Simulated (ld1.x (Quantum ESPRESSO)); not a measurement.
## Pt ultrasoft: all-electron and pseudo phase curves

```
Element                 : Pt
Generator               : ld1.x (Quantum ESPRESSO) 7.5
Type                    : ultrasoft
Functional              : PBE
Relativity              : fully relativistic
Frozen core             : [Kr] 4d10 4f14
Valence charge          : 18
Reference configuration : 5s2 5p6 5d9 6s0.5 6p0 (charge +0.5)
Partial waves           : 5s (bound): rcut 1.35, rcutus 1.75 bohr; 6s (bound): rcut 1.35, rcutus 1.75 bohr; 5p (bound): rcut 1.80, rcutus 2.15 bohr; 6p (bound, empty): rcut 1.80, rcutus 2.15 bohr; 5d (bound): rcut 1.35, rcutus 1.60 bohr; 5d channel at 0.45 Ry: rcut 1.35, rcutus 1.60 bohr
Local potential         : all-electron potential smoothed inside 1.30 bohr (lloc = -2)
Core correction         : Bessel-smoothed model core inside 0.85 bohr
Augmentation charge     : built from norm-conserving waves at rcut, not smoothed further
```

Open shells are filled in proportion to 2j + 1 (rel_dist='average').

The phase is arctan(r·u′/u) with u = r·R(r), unwrapped; energies in Ry, scanned from -10 to 5 Ry. A pole is an energy at which the radial function vanishes at the test radius. The pseudo phase is shifted by a multiple of π to meet the all-electron one at the reference energy, and phase errors are pseudo minus all-electron; the curves can meet again beyond the range given. Levels narrower than the energy grid can be missing from the lists of poles.

```csv
channel,radius (bohr),reference energy (Ry),"poles, all-electron","poles, pseudo",unbroken range about the reference energy with phases within 0.05 rad,phase error 1 Ry above the reference energy (rad)
s,2.34,-0.67,"-7.72, 2.67","-7.09, 4.67",not even at the reference energy,+0.949
p1/2,2.34,-0.30,"-5.14, 4.16",-4.56,not even at the reference energy,+1.587
p3/2,2.34,-0.25,-3.98,-3.46,not even at the reference energy,+0.965
d3/2,2.34,-0.80,-0.18,0.22,not even at the reference energy,+0.100
d5/2,2.34,-0.70,-0.01,0.38,not even at the reference energy,+0.098
```

A Bessel basis up to 400 Ry misses an occupied level by 3.09 Ry, so cutoffs and ghosts were not judged. Its overlap operator is not positive definite in a basis up to 400 Ry (lowest eigenvalue p3/2 -0.21), so the file is unfit for use: the generalised eigenproblem breaks down once the basis is large enough, and its test numbers describe a broken file. The potential misses its own reference levels by up to 8.5 eV, so it is not fit for use.

Phases in the s channel:

```tsv
E (Ry)	all-electron	pseudo
-10.00	1.421	1.422
-9.52	1.416	1.417
-9.04	1.409	1.411
-8.56	1.400	1.404
-8.08	1.377	1.395
-7.60	-1.697	1.376
-7.12	-1.738	-1.490
-6.64	-1.752	-1.736
-6.16	-1.763	-1.754
-5.68	-1.775	-1.768
-5.20	-1.789	-1.781
-4.72	-1.805	-1.796
-4.24	-1.825	-1.813
-3.76	-1.850	-1.833
-3.28	-1.882	-1.858
-2.80	-1.927	-1.890
-2.32	-1.994	-1.932
-1.84	-2.104	-1.992
-1.36	-2.312	-2.081
-0.88	-2.777	-2.228
-0.40	-3.593	-2.498
0.08	-4.152	-3.009
0.56	-4.401	-3.663
1.04	-4.528	-4.095
1.52	-4.606	-4.320
2.00	-4.659	-4.448
2.48	-4.699	-4.529
2.96	-4.732	-4.586
3.44	-4.761	-4.629
3.92	-4.789	-4.665
4.40	-4.817	-4.696
4.88	-4.848	-4.726
```

The calculation behind this took 2.2 s of wall time on one thread (processor not recorded).
